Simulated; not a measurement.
Harmonic frequencies (cm⁻¹) at PBE0-D4/def2-TZVP from the program: 54, 112, 130, 152, 177, 238, 348, 394, 426, 460, 547, 602, 637, 701, 701, 758, 795, 843, 895, 1312, 2547, 2997, 3168, 3895.

Each molecule was computed in one conformer, which needn't be the lowest.

(1) Which molecule is it?
A. `[SiH3]N[AsH2]`
B. `N=C=CC(=N)O`
C. `F[CH2][AlH][SiH3]`
D. `[OH][Ga]1[BH][Al]([F])[CH2]1`

Results:

(1) D.

Wall times of runs on species here: PBE0-D4/def2-TZVP vibrational analysis (4 runs), 66 s to 2.8 min each. They ran on 2 to 4 threads of AMD EPYC 9R45 or Arm Neoverse V1. Shared hosts; development build.
